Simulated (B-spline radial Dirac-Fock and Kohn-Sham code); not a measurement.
# Rn: N4-O23O23 lines in intermediate coupling

System: the Rn atom in the configuration [Xe] 4f14 5d10 6s2 6p6.

Model: Dirac-Fock (average of configuration) total-energy differences with a finite nucleus, the Breit interaction including its frequency dependence, and self-energy and vacuum-polarisation corrections. Program: a radial atomic solver. The two-hole levels come from diagonalising the Coulomb interaction among the jj configurations; intensities are independent-particle Coulomb rates. Kinetic energies are from the vacuum level. Electron correlation is not included.

| kinetic energy (eV) | J | leading jj holes (weight) | leading LS term (weight) | intensity (%) |
| --- | --- | --- | --- | --- |
| 214.8 | 0 | O2O2 (1.00) | ³P0 (0.60) | 10.9 |
| 248.9 | 2 | O2O3 (1.00) | ¹D2 (0.71) | 67.0 |
| 251.3 | 1 | O2O3 (1.00) | ³P1 (1.00) | 1.0 |
| 278.9 | 0 | O3O3 (1.00) | ¹S0 (0.60) | 0.2 |
| 283.4 | 2 | O3O3 (1.00) | ³P2 (0.71) | 20.9 |

The strongest line, by its leading LS label ¹D2, lies at 248.9 eV. The mean weight of the leading component is 1.00 in jj and 0.73 in LS coupling, so jj labels describe these levels better.

Values without a named source are computed, but for edge energies of neutral atoms, which are taken from tables.
